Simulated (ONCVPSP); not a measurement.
Pseudopotential generation for Am: ONCV, PBE, scalar-relativistic.

The input file (ONCVPSP 4.0.1):

```
# ATOM AND REFERENCE CONFIGURATION
# atsym  z   nc   nv     iexc    psfile
  Am 95.00   14    4        4      upf
#
#   n    l    f
    1    0    2.00
    2    0    2.00
    2    1    6.00
    3    0    2.00
    3    1    6.00
    3    2   10.00
    4    0    2.00
    4    1    6.00
    4    2   10.00
    4    3   14.00
    5    0    2.00
    5    1    6.00
    5    2   10.00
    5    3    6.00
    6    0    2.00
    6    1    6.00
    6    2    1.00
    7    0    2.00
#
# PSEUDOPOTENTIAL AND OPTIMIZATION
# lmax
    2
#
#   l,   rc,      ep,       ncon, nbas, qcut
    0    2.15    0.00    4    7    5.00
    1    2.90    0.00    4    9    5.20
    2    4.00    0.00    4    8    4.50
#
# LOCAL POTENTIAL
# lloc, lpopt,  rc(5),   dvloc0
    4    1    2.10    0.00
#
# VANDERBILT-KLEINMAN-BYLANDER PROJECTORs
# l, nproj, debl
    0    2    2.00
    1    3    3.70
    2    3    3.40
#
# MODEL CORE CHARGE
# icmod, fcfact, rcfact
    3    1.75    1.45
#
# LOG DERIVATIVE ANALYSIS
# epsh1, epsh2, depsh
   -3.00    5.00    0.02
#
# OUTPUT GRID
# rlmax, drl
    6.00    0.01
#
# TEST CONFIGURATIONS
# ncnf
    4
# nvcnf
#   n    l    f
    4
    6    0    2.00
    6    1    6.00
    6    2    1.00
    7    0    1.00
#
    4
    6    0    2.00
    6    1    6.00
    6    2    1.00
    7    0    0.00
#
    4
    6    0    2.00
    6    1    6.00
    6    2    0.00
    7    0    0.00
#
    4
    6    0    2.00
    6    1    5.00
    6    2    1.00
    7    0    2.00
#
```

Command:

```bash
oncvpsp.x < Am.dat > Am.out
```

Output (shortened: citation, most of the input echo, consistency checks and plot data are left out):

```
ONCVPSP  (Optimized Norm-Conservinng Vanderbilt PSeudopotential)
scalar-relativistic version 4.0.1

#   n    l    f        energy (Ha)
    1    0    2.00    -4.6181328E+03
    2    0    2.00    -8.7429113E+02
    2    1    6.00    -7.1707750E+02
    3    0    2.00    -2.2312120E+02
    3    1    6.00    -1.7985515E+02
    3    2   10.00    -1.4437391E+02
    4    0    2.00    -5.8020025E+01
    4    1    6.00    -4.3917997E+01
    4    2   10.00    -3.0432844E+01
    4    3   14.00    -1.6373612E+01
    5    0    2.00    -1.3154845E+01
    5    1    6.00    -8.7265602E+00
    5    2   10.00    -4.2503653E+00
    5    3    6.00    -2.2026760E-01
    6    0    2.00    -1.9856218E+00
    6    1    6.00    -9.3103718E-01
    6    2    1.00    -7.7172610E-02
    7    0    2.00    -1.6352547E-01

Reference configufation results
  iterations    29
  all-electron total energy (Ha)   -3.03903250D+04

Begin loop to  construct optimized pseudo wave functions
and semi-local pseudopoentials for all angular momenta

Calculating optimized projector #   1

 for l=   0

    Fraction of norm inside rc  0.947837
    Optimizing pswf for qcut=   5.00 a_B^-1,  ecut=  12.51 Ha
    Residual kinetic energy error=  8.74D-05 Ha

    Energy error per electron        Cutoff
         Ha          eV             Ha
         0.01000     0.27211        7.86
         0.00100     0.02721       10.35
         0.00010     0.00272       12.39
         0.00001     0.00027       26.77

Calculating optimized projector #   2

 for l=   0

    Fraction of norm inside rc  0.063850
    Optimizing pswf for qcut=   5.00 a_B^-1,  ecut=  12.51 Ha
    Residual kinetic energy error=  8.32D-05 Ha

    Energy error per electron        Cutoff
         Ha          eV             Ha
         0.01000     0.27211        6.31
         0.00100     0.02721        9.82
         0.00010     0.00272       12.31
         0.00001     0.00027       28.57

   Wellstate for l =  1  n =  9
     eigenvalue =   2.7690
     asymptotic potential =   3.2690
     half-point radius =  4.5237

   Wellstate for l =  1  n = 11
     eigenvalue =   6.4690
     asymptotic potential =   6.9690
     half-point radius =  4.5813

Calculating optimized projector #   1

 for l=   1

    Fraction of norm inside rc  0.962466
    Optimizing pswf for qcut=   5.20 a_B^-1,  ecut=  13.50 Ha
    Residual kinetic energy error=  1.02D-08 Ha

    Energy error per electron        Cutoff
         Ha          eV             Ha
         0.01000     0.27211        4.37
         0.00100     0.02721        5.69
         0.00010     0.00272        6.72
         0.00001     0.00027        7.69

Calculating optimized projector #   2

 for l=   1

    Fraction of norm inside rc  0.186329
    Optimizing pswf for qcut=   5.20 a_B^-1,  ecut=  13.50 Ha
    Residual kinetic energy error=  1.86D-05 Ha

    Energy error per electron        Cutoff
         Ha          eV             Ha
         0.01000     0.27211        5.44
         0.00100     0.02721        6.73
         0.00010     0.00272        9.56
         0.00001     0.00027       23.41

Calculating optimized projector #   3

 for l=   1

    Fraction of norm inside rc  0.142217
    Optimizing pswf for qcut=   5.20 a_B^-1,  ecut=  13.50 Ha
    Residual kinetic energy error=  4.21D-04 Ha

    Energy error per electron        Cutoff
         Ha          eV             Ha
         0.01000     0.27211       11.46
         0.00100     0.02721       13.56
         0.00010     0.00272       16.58
         0.00001     0.00027       46.52

   Wellstate for l =  2  n = 11
     eigenvalue =   3.3228
     asymptotic potential =   3.8228
     half-point radius =  6.8110

   Wellstate for l =  2  n = 13
     eigenvalue =   6.7228
     asymptotic potential =   7.2228
     half-point radius =  6.2735

Calculating optimized projector #   1

 for l=   2

    Fraction of norm inside rc  0.760538
    Optimizing pswf for qcut=   4.50 a_B^-1,  ecut=  10.14 Ha
    Residual kinetic energy error=  1.37D-09 Ha

    Energy error per electron        Cutoff
         Ha          eV             Ha
         0.01000     0.27211        3.70
         0.00100     0.02721        5.16
         0.00010     0.00272        6.41
         0.00001     0.00027        7.41

Calculating optimized projector #   2

 for l=   2

    Fraction of norm inside rc  0.201920
    Optimizing pswf for qcut=   4.50 a_B^-1,  ecut=  10.14 Ha
    Residual kinetic energy error=  1.16D-05 Ha

    Energy error per electron        Cutoff
         Ha          eV             Ha
         0.01000     0.27211        6.14
         0.00100     0.02721        8.29
         0.00010     0.00272        9.22
         0.00001     0.00027       10.50

Calculating optimized projector #   3

 for l=   2

    Fraction of norm inside rc  0.163151
    Optimizing pswf for qcut=   4.50 a_B^-1,  ecut=  10.14 Ha
    Residual kinetic energy error=  2.57D-03 Ha

    Energy error per electron        Cutoff
         Ha          eV             Ha
         0.01000     0.27211        9.45
         0.00100     0.02721       13.72
         0.00010     0.00272       20.09
         0.00001     0.00027       29.45

Construct Vanderbilt / Kleinmman-Bylander projectors

B matrix Hermiticity error, ll=   0
   1   2    1.9650E-04

  Orthonormal projector coefficients  3.8182E+00 -1.8138E-01

B matrix Hermiticity error, ll=   1
   1   2    3.9065E-04
   1   3    7.3626E-04
   2   3   -2.5989E-04

  Orthonormal projector coefficients  3.6041E+00  1.1294E+00  1.9234E-01

B matrix Hermiticity error, ll=   2
   1   2    1.5226E-04
   1   3    2.3418E-04
   2   3   -1.1583E-04

  Orthonormal projector coefficients  2.4527E+00  5.1609E-01  3.7012E-01

Model core correction analysis
  based on d2Exc/dn_idn_j

d2excae - all-electron derivatives

   -2.253355D-02   -1.785154D-02   -4.484865D-03   -1.363032D-03
   -1.785148D-02   -1.996259D-02   -9.174275D-03   -3.137549D-03
   -4.484752D-03   -9.174150D-03   -1.623691D-02   -1.668347D-02
   -1.362820D-03   -3.136803D-03   -1.668093D-02   -2.315008D-02

d2excps - pseudofunction derivatives with no core correction

   -4.159253D-02   -2.892519D-02   -6.324296D-03   -2.806409D-03
   -2.892675D-02   -2.661180D-02   -1.094725D-02   -4.171517D-03
   -6.324253D-03   -1.094708D-02   -1.819699D-02   -1.796529D-02
   -2.806562D-03   -4.170540D-03   -1.796212D-02   -2.456881D-02

rms 2nd derivative error    6.525157E-03

rmatch, rhocmatch    1.3742    3.2217

Teter function model core charge with specified parameters

d2excps - pseudofunction derivatives with core correction

   -3.018737D-02   -2.268720D-02   -5.565053D-03   -2.070223D-03
   -2.268744D-02   -2.215349D-02   -1.010447D-02   -3.851442D-03
   -5.564877D-03   -1.010433D-02   -1.772507D-02   -1.777664D-02
   -2.069983D-03   -3.850591D-03   -1.777342D-02   -2.431585D-02

rms 2nd derivative error    2.763564E-03

Pseudoatom total energy  -35.730257

Diagnostic tests using Vanderbilt-Kleinman-Bylander pseudopotentials
  1 or more projectors used as specified by nproj input data

   l    rcore       rmatch      e in        delta e   norm test  slope test

   0   2.1522105   2.2175563  -1.9856218   0.0000003   1.0002051   1.0001983
   0   2.1522105   2.2175563  -0.1635255   0.0000019   1.0000269   1.0000231

   1   2.9025773   2.9907058  -0.9310372   0.0000005   1.0000138   1.0000114
   1   2.9025773   2.9907058   2.7689628   0.0000120   1.0002529   1.0002529
   1   2.9025773   2.9907058   6.4689628   0.0000242   1.0001089   1.0001089

   2   4.0093572   4.1310900  -0.0771726   0.0000000   0.9999440   0.9999470
   2   4.0093572   4.1310900   3.3228274   0.0000129   1.0002577   1.0002577
   2   4.0093572   4.1310900   6.7228274   0.0000146   1.0000919   1.0000919

 Testing for bound ghosts
   n   l    E NL Schr. Eq   E Basis Diag.   E Cutoff

   1   0       -1.985621       -1.985621     41.16
   2   0       -0.163524       -0.136637     41.16

   2   1       -0.931037       -0.931037     59.64

   3   2       -0.077173       -0.077028     27.59

 Testing for highly-localized positive-energy ghosts
       l    <radius>/rc     E Basis Diag.   E Cutoff

Test configuration 0

   n   l     f        eae           eps        diff
   1   0  2.0000-4618.13278967
   2   0  2.0000 -874.29112810
   2   1  6.0000 -717.07749982
   3   0  2.0000 -223.12120031
   3   1  6.0000 -179.85515426
   3   2 10.0000 -144.37390770
   4   0  2.0000  -58.02002547
   4   1  6.0000  -43.91799698
   4   2 10.0000  -30.43284424
   4   3 14.0000  -16.37361226
   5   0  2.0000  -13.15484455
   5   1  6.0000   -8.72656017
   5   2 10.0000   -4.25036531
   5   3  6.0000   -0.22026760
   6   0  2.0000   -1.98562179   -1.98562147    3.21D-07
   6   1  6.0000   -0.93103718   -0.93103672    4.69D-07
   6   2  1.0000   -0.07717261   -0.07717257    3.86D-08
   7   0  2.0000   -0.16352547   -0.16352356    1.91D-06

    Total energies and differences
      AE_ref= -3.03903250D+04  AE_tst= -3.03903250D+04  dif=  0.00D+00
      PS_ref= -3.57302568D+01  PS_tst= -3.57302568D+01  dif= -1.42D-14
      PSP excitation error=  1.42D-14

Test configuration 1

   n   l     f        eae           eps        diff
   1   0  2.0000-4618.36693787
   2   0  2.0000 -874.52427705
   2   1  6.0000 -717.31065896
   3   0  2.0000 -223.35400322
   3   1  6.0000 -180.08795809
   3   2 10.0000 -144.60668610
   4   0  2.0000  -58.25292177
   4   1  6.0000  -44.15089351
   4   2 10.0000  -30.66572162
   4   3 14.0000  -16.60645452
   5   0  2.0000  -13.38769279
   5   1  6.0000   -8.95944594
   5   2 10.0000   -4.48326640
   5   3  6.0000   -0.45297980
   6   0  2.0000   -2.21921288   -2.22729642   -8.08D-03
   6   1  6.0000   -1.16438741   -1.17055140   -6.16D-03
   6   2  1.0000   -0.28914943   -0.29100077   -1.85D-03
   7   0  1.0000   -0.35798080   -0.35907132   -1.09D-03

    Total energies and differences
      AE_ref= -3.03903250D+04  AE_tst= -3.03900666D+04  dif=  2.58D-01
      PS_ref= -3.57302568D+01  PS_tst= -3.54711734D+01  dif=  2.59D-01
      PSP excitation error= -6.27D-04

Test configuration 2

   n   l     f        eae           eps        diff
   1   0  2.0000-4618.63939070
   2   0  2.0000 -874.79529593
   2   1  6.0000 -717.58169368
   3   0  2.0000 -223.62431650
   3   1  6.0000 -180.35826877
   3   2 10.0000 -144.87698570
   4   0  2.0000  -58.52333380
   4   1  6.0000  -44.42130221
   4   2 10.0000  -30.93610127
   4   3 14.0000  -16.87676528
   5   0  2.0000  -13.65794016
   5   1  6.0000   -9.22974523
   5   2 10.0000   -4.75361375
   5   3  6.0000   -0.72237367
   6   0  2.0000   -2.49015752   -2.51042075   -2.03D-02
   6   1  6.0000   -1.43328120   -1.44865833   -1.54D-02
   6   2  1.0000   -0.53200036   -0.53560170   -3.60D-03

    Total energies and differences
      AE_ref= -3.03903250D+04  AE_tst= -3.03896020D+04  dif=  7.23D-01
      PS_ref= -3.57302568D+01  PS_tst= -3.50044090D+01  dif=  7.26D-01
      PSP excitation error= -2.78D-03

Test configuration 3

psatom: WARNING lschvkbb convergence error n,l,iter=   3   2   4
ea(ii),et,emin,emax -8.464974E-02 -9.311471E-02 -9.311471E-02 -9.311471E-02
run_config: WARNING for fully non-local PS atom, stg. 1
 WARNING no output for configuration 4

Test configuration 4

   n   l     f        eae           eps        diff
   1   0  2.0000-4618.52835132
   2   0  2.0000 -874.67924753
   2   1  6.0000 -717.46606093
   3   0  2.0000 -223.50383758
   3   1  6.0000 -180.23780799
   3   2 10.0000 -144.75659477
   4   0  2.0000  -58.40258089
   4   1  6.0000  -44.30058771
   4   2 10.0000  -30.81530977
   4   3 14.0000  -16.75560516
   5   0  2.0000  -13.53612705
   5   1  6.0000   -9.10847330
   5   2 10.0000   -4.63278808
   5   3  6.0000   -0.59005497
   6   0  2.0000   -2.35542060   -2.39682334   -4.14D-02
   6   1  5.0000   -1.28130845   -1.31304141   -3.17D-02
   6   2  1.0000   -0.35897427   -0.36660207   -7.63D-03
   7   0  2.0000   -0.40334460   -0.41020209   -6.86D-03

    Total energies and differences
      AE_ref= -3.03903250D+04  AE_tst= -3.03892259D+04  dif=  1.10D+00
      PS_ref= -3.57302568D+01  PS_tst= -3.46139646D+01  dif=  1.12D+00
      PSP excitation error= -1.71D-02
```

The run took about 8.9 s on one core of a shared server CPU.
